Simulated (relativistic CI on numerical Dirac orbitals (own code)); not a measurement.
**Energy levels of Hs58+**

Method of calculation: Dirac-Coulomb-Breit CI, separate exchange-only KLI orbitals for each configuration, model QED (radiative potential, 1s self-energy scaled to tabulated hydrogen-like ionisation energies), unscaled Slater integrals (own radial code, finite nucleus).

Configurations in the expansion (outside the closed core [Ar] 3d10): 4s²4p⁶4d¹⁰4f⁴, 4s²4p⁶4d⁹4f⁵, 4s²4p⁶4d¹⁰4f³5s, 4s²4p⁵4d¹⁰4f⁵, 4s²4p⁶4d¹⁰4f³5p, 4s²4p⁶4d¹⁰4f²5s², 4s4p⁶4d¹⁰4f⁵, 4s²4p⁶4d⁹4f⁴5s, 4s²4p⁶4d¹⁰4f²5s5p, 4s²4p⁶4d¹⁰4f³5d, 4s²4p⁶4d⁹4f³5s², 4s²4p⁶4d¹⁰4f²5s5d, 4s²4p⁶4d¹⁰4f²5p², 4s²4p⁶4d¹⁰4f³5f, 4s²4p⁶4d¹⁰4f³5g, 4p⁶4d¹⁰4f⁶, 4s²4p⁶4d¹⁰4f²5p5d, 4s²4p⁶4d¹⁰4f³6s, 4s²4p⁵4d¹⁰4f³5s², 4s²4p⁶4d¹⁰4f³6d. Levels of other configurations are missing.

The lowest level is 4s²4p⁶4d¹⁰4f⁴ ³H4, with 40 % of that term; Hund's rules for 4s²4p⁶4d¹⁰4f⁴ give ⁵I with J = 4, of which the calculation keeps J, while another term leads.

```tsv
No.	Configuration	Term	J	E (eV)	%	Landé g	jj configuration (%)
1	4s²4p⁶4d¹⁰4f⁴	³H	4	0.000	40	0.788	4f5/2^4 (97)
2	4s²4p⁶4d¹⁰4f⁴	³F	2	7.374	39	0.851	4f5/2^4 (99)
3	4s²4p⁶4d¹⁰4f⁴	³P	0	23.618	60		4f5/2^4 (98)
4	4s²4p⁶4d¹⁰4f⁴	⁵I	5	30.944	65	0.945	4f5/2^3 4f7/2 (98)
5	4s²4p⁶4d¹⁰4f⁴	⁵I	4	35.065	37	0.941	4f5/2^3 4f7/2 (96)
6	4s²4p⁶4d¹⁰4f⁴	⁵F	1	37.000	57	0.274	4f5/2^3 4f7/2 (99)
7	4s²4p⁶4d¹⁰4f⁴	³K	6	37.522	44	0.959	4f5/2^3 4f7/2 (95)
8	4s²4p⁶4d¹⁰4f⁴	³L	7	38.386	38	0.975	4f5/2^3 4f7/2 (97)
9	4s²4p⁶4d¹⁰4f⁴	³G	3	38.958	47	0.936	4f5/2^3 4f7/2 (99)
10	4s²4p⁶4d¹⁰4f⁴	³M	8	38.972	35	0.986	4f5/2^3 4f7/2 (99)
11	4s²4p⁶4d¹⁰4f⁴	⁵G	2	39.526	39	0.780	4f5/2^3 4f7/2 (99)
12	4s²4p⁶4d¹⁰4f⁴	⁵G	3	40.588	36	1.070	4f5/2^3 4f7/2 (99)
13	4s²4p⁶4d¹⁰4f⁴	³P	2	42.325	30	1.276	4f5/2^3 4f7/2 (97)
14	4s²4p⁶4d¹⁰4f⁴	³I	5	45.035	25	1.037	4f5/2^3 4f7/2 (97)
15	4s²4p⁶4d¹⁰4f⁴	³F	4	49.571	29	1.098	4f5/2^3 4f7/2 (97)
16	4s²4p⁶4d¹⁰4f⁴	⁵D	1	53.171	57	1.491	4f5/2^3 4f7/2 (98)
17	4s²4p⁶4d¹⁰4f⁴	³G	4	56.572	22	1.064	4f5/2^3 4f7/2 (90)
18	4s²4p⁶4d¹⁰4f⁴	³H	6	56.695	30	1.036	4f5/2^3 4f7/2 (96)
19	4s²4p⁶4d¹⁰4f⁴	³H	5	60.723	25	1.084	4f5/2^3 4f7/2 (87)
20	4s²4p⁶4d¹⁰4f⁴	³F	3	60.944	27	1.121	4f5/2^3 4f7/2 (91)
21	4s²4p⁶4d¹⁰4f⁴	⁵D	2	61.121	32	1.225	4f5/2^3 4f7/2 (89)
22	4s²4p⁶4d¹⁰4f⁴	⁵I	6	65.804	63	1.017	4f5/2^2 4f7/2^2 (97)
23	4s²4p⁶4d¹⁰4f⁴	⁵I	7	69.524	46	1.042	4f5/2^2 4f7/2^2 (95)
24	4s²4p⁶4d¹⁰4f⁴	³M	8	71.054	39	1.052	4f5/2^2 4f7/2^2 (97)
25	4s²4p⁶4d¹⁰4f⁴	³H	4	72.209	26	0.993	4f5/2^2 4f7/2^2 (98)
26	4s²4p⁶4d¹⁰4f⁴	⁵I	5	72.431	20	1.075	4f5/2^2 4f7/2^2 (95)
27	4s²4p⁶4d¹⁰4f⁴	⁵F	2	73.421	60	0.978	4f5/2^2 4f7/2^2 (99)
28	4s²4p⁶4d¹⁰4f⁴	³G	3	73.950	43	0.959	4f5/2^2 4f7/2^2 (99)
29	4s²4p⁶4d¹⁰4f⁴	³P	1	75.345	62	1.002	4f5/2^2 4f7/2^2 (99)
30	4s²4p⁶4d¹⁰4f⁴	³M	9	75.614	73	1.028	4f5/2^2 4f7/2^2 (100)
31	4s²4p⁶4d¹⁰4f⁴	⁵S	2	75.731	43	1.321	4f5/2^2 4f7/2^2 (96)
32	4s²4p⁶4d¹⁰4f⁴	³L	8	76.349	59	1.007	4f5/2^2 4f7/2^2 (99)
33	4s²4p⁶4d¹⁰4f⁴	³F	4	77.180	42	1.198	4f5/2^2 4f7/2^2 (98)
34	4s²4p⁶4d¹⁰4f⁴	³P	0	78.215	90		4f5/2^2 4f7/2^2 (99)
35	4s²4p⁶4d¹⁰4f⁴	³I	6	78.397	45	1.024	4f5/2^2 4f7/2^2 (98)
36	4s²4p⁶4d¹⁰4f⁴	³H	5	78.450	36	1.028	4f5/2^2 4f7/2^2 (96)
37	4s²4p⁶4d¹⁰4f⁴	³F	2	78.842	38	0.717	4f5/2^2 4f7/2^2 (98)
38	4s²4p⁶4d¹⁰4f⁴	⁵G	4	79.402	36	1.079	4f5/2^2 4f7/2^2 (91)
39	4s²4p⁶4d¹⁰4f⁴	³I	7	79.855	36	1.031	4f5/2^2 4f7/2^2 (98)
40	4s²4p⁶4d¹⁰4f⁴	³D	3	79.978	37	1.147	4f5/2^2 4f7/2^2 (95)
41	4s²4p⁶4d¹⁰4f⁴	¹I	6	80.985	34	1.056	4f5/2^2 4f7/2^2 (95)
42	4s²4p⁶4d¹⁰4f⁴	¹N	10	82.356	58	1.032	4f5/2^2 4f7/2^2 (98)
43	4s²4p⁶4d¹⁰4f⁴	³H	4	84.346	40	1.091	4f5/2^2 4f7/2^2 (99)
44	4s²4p⁶4d¹⁰4f⁴	³H	5	85.071	29	1.047	4f5/2^2 4f7/2^2 (92)
45	4s²4p⁶4d¹⁰4f⁴	³K	6	85.464	41	1.065	4f5/2^2 4f7/2^2 (96)
46	4s²4p⁶4d¹⁰4f⁴	⁵D	2	87.263	52	1.251	4f5/2^2 4f7/2^2 (95)
47	4s²4p⁶4d¹⁰4f⁴	³H	5	87.286	32	1.103	4f5/2^2 4f7/2^2 (90)
48	4s²4p⁶4d¹⁰4f⁴	³G	4	87.759	52	0.989	4f5/2^2 4f7/2^2 (97)
49	4s²4p⁶4d¹⁰4f⁴	³F	3	88.074	44	1.028	4f5/2^2 4f7/2^2 (93)
50	4s²4p⁶4d¹⁰4f⁴	⁵D	3	88.465	27	1.100	4f5/2^2 4f7/2^2 (95)
51	4s²4p⁶4d¹⁰4f⁴	¹L	8	88.731	53	1.042	4f5/2^2 4f7/2^2 (99)
52	4s²4p⁶4d¹⁰4f⁴	⁵D	0	90.470	58		4f5/2^2 4f7/2^2 (96)
53	4s²4p⁶4d¹⁰4f⁴	³K	7	90.553	55	1.060	4f5/2^2 4f7/2^2 (99)
54	4s²4p⁶4d¹⁰4f⁴	³H	5	94.077	42	1.008	4f5/2^2 4f7/2^2 (93)
55	4s²4p⁶4d¹⁰4f⁴	¹I	6	94.647	48	1.025	4f5/2^2 4f7/2^2 (96)
56	4s²4p⁶4d¹⁰4f⁴	³G	3	94.814	37	1.016	4f5/2^2 4f7/2^2 (95)
57	4s²4p⁶4d¹⁰4f⁴	³G	4	95.934	31	1.036	4f5/2^2 4f7/2^2 (95)
58	4s²4p⁶4d¹⁰4f⁴	³P	2	96.533	34	1.109	4f5/2^2 4f7/2^2 (93)
59	4s²4p⁶4d¹⁰4f⁴	³P	1	98.499	46	1.094	4f5/2^2 4f7/2^2 (94)
60	4s²4p⁶4d¹⁰4f⁴	³H	4	102.835	40	0.979	4f5/2^2 4f7/2^2 (85)
61	4s²4p⁶4d¹⁰4f⁴	³K	7	102.971	46	1.066	4f5/2 4f7/2^3 (97)
62	4s²4p⁶4d¹⁰4f⁴	³F	2	104.847	51	1.007	4f5/2^2 4f7/2^2 (84)
63	4s²4p⁶4d¹⁰4f⁴	⁵I	8	105.290	47	1.089	4f5/2 4f7/2^3 (95)
64	4s²4p⁶4d¹⁰4f⁴	³H	6	106.466	63	1.137	4f5/2^2 4f7/2^2 (81)
65	4s²4p⁶4d¹⁰4f⁴	³G	4	110.250	29	1.087	4f5/2^2 4f7/2^2 (50)
66	4s²4p⁶4d¹⁰4f⁴	³L	9	110.799	73	1.075	4f5/2 4f7/2^3 (100)
67	4s²4p⁶4d¹⁰4f⁴	⁵F	5	111.512	25	1.103	4f5/2 4f7/2^3 (96)
68	4s²4p⁶4d¹⁰4f⁴	³D	1	111.945	56	0.697	4f5/2 4f7/2^3 (99)
69	4s²4p⁶4d¹⁰4f⁴	³F	3	112.271	39	1.188	4f5/2 4f7/2^3 (99)
70	4s²4p⁶4d¹⁰4f⁴	³H	4	112.383	26	1.050	4f5/2 4f7/2^3 (58)
```

Energies count from the lowest computed level. Filled j subshells are mostly left out of the jj labels.

The mean weight of the leading LS term, summed over parents, in these 70 levels is 43 %, and that of the leading jj configuration (from the same eigenvectors) 95 %, so jj coupling describes them better and the LS labels are nominal.

At this charge energies of transitions that change n are usually good to better than 1 %, and those within a shell (Δn = 0) to a few per cent.

LS names give the leading component of a level, which can be under half, so a name can repeat, a term be missing and a line seem to break the LS rules.

The run behind this needed 14 s on one thread (processor not recorded).
